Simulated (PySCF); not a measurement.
Excitations are Tamm–Dancoff values on a coarser integration grid. The basis has no diffuse functions, so Rydberg states are missing or too high.

CH₃BO, SMILES `BC=O` (charge 0, multiplicity 1)

These are TPSSh-D3(BJ)/def2-TZVP in PySCF values and carry that method's errors.

The HOMO is -7.35 eV. The dipole moment comes out as 0.423 e·Å and the LUMO comes out as -2.30 eV. The HOMO–LUMO gap is 5.05 eV, the S1 excitation (TDA) is 4.20 eV and the S1 oscillator strength is 0.002. The brightest of the four lowest singlets (TDA) is 7.08 eV. The T1 excitation (TDA) comes out as 3.44 eV. The S1–T1 gap (TDA) is 0.75 eV. The total energy comes out as -139.9958 Ha and the cost is roughly 2.5 core-minutes.

```xyz
6

B     -0.7137     0.0295     0.0761
C      0.7569     0.1023    -0.3415
O      1.0127    -0.5832     0.6546
H     -1.1263     0.8516     0.8299
H     -1.3635    -0.8906    -0.3055
H      1.5376     0.4505    -1.0325
```
Charge 0, spin multiplicity 1.
